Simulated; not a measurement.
Trial structure: [disiloxane]+ (intended: bonds 6 H–Si, 2 O–Si), reference geometry (rough parent molecule geometry).

```xyz
9

Si     1.5671    -0.3166     0.0743
O     -0.0077    -0.1029    -0.2419
Si    -1.5677     0.3090    -0.0919
H      2.1025    -0.9544    -1.1255
H      2.1532     0.9999     0.3151
H      1.6700    -1.1720     1.2541
H     -2.1096    -0.4178     1.0537
H     -2.1815    -0.0994    -1.3526
H     -1.6264     1.7542     0.1147
```
Charge +1, spin multiplicity 2.

What does the optimisation end at, by PBE0/def2-TZVP, unrestricted?

After 32 energy evaluations the energy has fallen by 6.48 kcal/mol and the intended bonds are there. The end point (Cs): first-order saddle, 67i cm⁻¹. The lowest imaginary mode moves mainly H8, H4, H9, H5, H6. The symmetry of the start probably held the run here.
Displaced along the imaginary mode, the structure relaxes by a further 0.45 kcal/mol and now the bonds are those of the previous point (now against before: another conformation or arrangement). The end point (C2): minimum.

Final geometry:
```xyz
9

Si     1.6002    -0.3964     0.0196
O      0.0377     0.1374    -0.1855
Si    -1.5978     0.3839    -0.0081
H      2.2681    -0.4018    -1.2982
H      2.0622     0.8112     0.8278
H      1.6289    -1.6263     0.8335
H     -2.0414    -0.0047     1.3441
H     -2.0144    -0.6552    -1.0443
H     -1.9227     1.7384    -0.5003
```

Another start of this set ends 3.35 kcal/mol lower at this level (H4OSi2 + H2, closest contact Si···H 2.04 Å; Cs). At the end point <S²> = 0.76. Bonds are judged by distance (1.2 times the sum of covalent radii, 1.32 for bridging hydrogen, 1.5 where pieces are held stiffly; atoms across a flat four-ring of two O, N, S or halogen bridges, and doubly bridged s-block atoms, are not joined).
